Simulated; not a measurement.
Values are calculated unless marked as measured or tabulated.
Species: Rn. Configuration: [Rn]. Code: a radial shooting solver on a logarithmic mesh with Libxc functionals. Model: Dirac Kohn-Sham, PBE, spin-unpolarised, spherical densities, finite nucleus; Fermi nuclear charge, rms radius 5.6915 fm.

Normalised radial functions P(r) = r R(r) (large component), r in bohr:

r,5p1/2,5d3/2,6p3/2
0.000919,0.0151,0.0000,0.0006
0.00145,0.0237,0.0001,0.0014
0.002288,0.0380,0.0003,0.0031
0.003638,0.0630,0.0008,0.0071
0.00574,0.1050,0.0023,0.0154
0.009057,0.1726,0.0069,0.0316
0.01429,0.2671,0.0204,0.0590
0.02255,0.3564,0.0568,0.0940
0.03557,0.3336,0.1419,0.1105
0.05612,0.0437,0.2899,0.0534
0.08926,-0.4281,0.4088,-0.0933
0.1408,-0.3643,0.2087,-0.1399
0.2222,0.5082,-0.3778,0.0977
0.3506,0.5141,-0.5194,0.1896
0.5531,-0.8880,0.3814,-0.2125
0.8727,-1.2287,1.1091,-0.2504
1.377,-0.4187,0.7578,0.3769
2.19,-0.0369,0.2007,0.7066
3.455,-0.0006,0.0192,0.4483
5.451,0.0000,0.0004,0.1332
8.6,0.0000,0.0000,0.0154

5p1/2: eigenvalue -151.54 eV, 3 radial nodes at r = 0.0587, 0.174, 0.421 bohr, <r> = 0.812 bohr, 90 % of the charge inside 1.16 bohr. 5d3/2: eigenvalue -48.584 eV, 2 radial nodes at r = 0.168, 0.473 bohr, <r> = 1.06 bohr, 90 % of the charge inside 1.56 bohr. 6p3/2: eigenvalue -6.791 eV, 4 radial nodes at r = 0.0677, 0.191, 0.448, 1.07 bohr, <r> = 2.60 bohr, 90 % of the charge inside 3.89 bohr.

Time and hardware: the calculation behind this took 0.17 s on one thread (processor not recorded).
